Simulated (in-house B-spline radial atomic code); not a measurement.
Orbital energies and mean radii along the 80-electron series, configuration [Xe] 4f14 5d10 5f1 6s1. The effective charge is n√(-2ε), a non-relativistic measure. Computed with a B-spline radial code for spherical atoms: non-relativistic Hartree-Fock, average of the configuration, point nuclei.

For ions that NIST doesn't list, the configuration is carried over from the isoelectronic series.

This level leaves out relativity, spin-orbit splitting included, which matters for heavy ions.

```csv
ion,Z,energy of 5s (Eh),mean radius of 5s (bohr),energy of 5f (Eh),mean radius of 5f (bohr),energy of 4f (Eh),mean radius of 4f (bohr),effective charge of 5s
Lr23+,103,-33.512,0.60781,-19.745,0.70636,-48.397,0.28319,40.934
Rf24+,104,-35.33,0.59757,-21.202,0.68765,-51.115,0.27857,42.03
Db25+,105,-37.19,0.58768,-22.703,0.67007,-53.899,0.2741,43.122
Sg26+,106,-39.093,0.57812,-24.246,0.65351,-56.748,0.26979,44.211
Bh27+,107,-41.037,0.56888,-25.833,0.63787,-59.662,0.26561,45.297
Hs28+,108,-43.023,0.55995,-27.462,0.62307,-62.642,0.26157,46.381
Mt29+,109,-45.051,0.5513,-29.133,0.60903,-65.686,0.25765,47.461
Ds30+,110,-47.12,0.54293,-30.847,0.5957,-68.796,0.25386,48.539
Rg31+,111,-49.231,0.53481,-32.604,0.58301,-71.97,0.25018,49.614
Cn32+,112,-51.383,0.52695,-34.402,0.57092,-75.208,0.2466,50.687
Fl34+,114,-55.81,0.51191,-38.124,0.54835,-81.879,0.23977,52.825
Mc35+,115,-58.086,0.50472,-40.048,0.53779,-85.311,0.2365,53.892
Lv36+,116,-60.403,0.49774,-42.014,0.52767,-88.807,0.23332,54.956
Ts37+,117,-62.761,0.49096,-44.021,0.51797,-92.367,0.23023,56.018
Og38+,118,-65.16,0.48436,-46.07,0.50865,-95.992,0.22722,57.079
```

Q: How does the screening of 5s change?

A: Z less the effective charge goes from 62.07 at Z = 103 to 60.92 at Z = 118.

Time and hardware: 15 timed runs behind this took 0.08 to 0.14 s of wall time each (median 0.13 s), on one thread (processor not recorded).
